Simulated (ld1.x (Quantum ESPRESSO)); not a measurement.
# Before and after: TM potential for polonium

```
Element                 : Po (Z = 84)
Generator               : ld1.x (Quantum ESPRESSO) 7.5
Type                    : norm-conserving Troullier–Martins (Kleinman–Bylander form)
Functional              : PBEsol
Relativity              : scalar-relativistic
Frozen core             : [Xe] 4f14
Valence charge          : 16
Reference configuration : 5d10 6s2 6p4
Partial waves           : 6s (bound): rc 1.55 bohr; 6p (bound): rc 2.45 bohr; 5d (bound): rc 1.55 bohr
Local potential         : the d channel
Core correction         : none
```

All-electron outer shells of the reference configuration (PBEsol, scalar-relativistic, ld1.x):

| shell | level (eV) | outermost node (bohr) | outermost maximum (bohr) |
| --- | --- | --- | --- |
| 5s | -171.91 | 0.43 | 0.76 |
| 5p | -106.14 | 0.47 | 0.83 |
| 5d | -33.20 | 0.50 | 0.99 |
| 6s | -16.97 | 0.96 | 1.79 |
| 6p | -5.65 | 1.11 | 2.30 |

Change: all radii scaled by about 1.37 (s 2.12, p 3.34, d 2.12 bohr).

Cutoffs: the cutoffs (Ry, on a coarse ladder) from which the occupation-weighted sum of valence levels, in a spherical-Bessel basis at the reference potential, stays within 10 and 1 mRy of its value at 400 Ry; they do not see the model core or the augmentation charge, which bear on the density cutoff. Errors are all-electron minus pseudo energies relative to the spin-unpolarised reference configuration.

Task: What does the change do?

Result: The potential gets softer (70 Ry and 110 Ry → 55 Ry and 90 Ry); both files keep a bound ghost (p, s); of the 6 tests that both files solve, the error grows in 4 and shrinks in 2 by more than 15 % and 0.3 meV (median size 18.8 → 46.4 meV). A larger radius leaves more room for a smooth pseudo-wave, so fewer plane waves are needed.

```csv
quantity,base,changed
"cutoff, loose",70 Ry,55 Ry
"cutoff, tight",110 Ry,90 Ry
loose cutoff by channel (10 mRy a level),"s 30 Ry, p 25 Ry, d 50 Ry","s 21 Ry, p 6 Ry, d 45 Ry"
bound ghosts,"s, p","s, p"
"tests counted (converged, no solver errors)",6 of 7,6 of 7
"error for 5d10 6s2 6p3, meV [ΔE 9.25 eV]",-6.4,-16
"error for 5d10 6s2 6p2, meV [ΔE 26.30 eV]",-21,-65
"error for 5d10 6s2 6p1, meV [ΔE 51.86 eV]",-4118,-1408
"error for 5d10 6s1 6p4, meV [ΔE 21.44 eV]",-17,-28
"error for 5d10 6s2 6p4.3, meV [ΔE -1.39 eV]",+0.4,-0.1
"error for 5d10 6s2 6p0, meV [ΔE 86.48 eV]",-49,-285
```

Base: Tests not counted: 5d9 6s2 6p4 (solver errors, printed error -160 eV). These tests converged, but a pseudo level misses the all-electron one widely, so the file describes the atom poorly there or has found another state: 5d10 6s2 6p1: 5d by 11.1 eV (a node warning on the way). ld1.x printed “convergence not achieved” for 6 of the counted tests; their residual had stalled under 1e-8, short of the target of 1e-14. Changed file: Tests not counted: 5d9 6s2 6p4 (solver errors, printed error -162 eV). These tests converged, but a pseudo level misses the all-electron one widely, so the file describes the atom poorly there or has found another state: 5d10 6s2 6p1: 5d by 11.5 eV (a node warning on the way). ld1.x printed “convergence not achieved” for 6 of the counted tests; their residual had stalled under 1e-8, short of the target of 1e-14. A true bound ghost makes a file unfit for plane-wave use even where its test errors are small: the radial tests pick states by their node count and pass the ghost by. Where a test does run into it, the solver fails or the error is huge.

Run times: of two timed runs behind this, the shorter took 3.7 s of wall time and the longer 6.5 s, on one thread (processor not recorded).
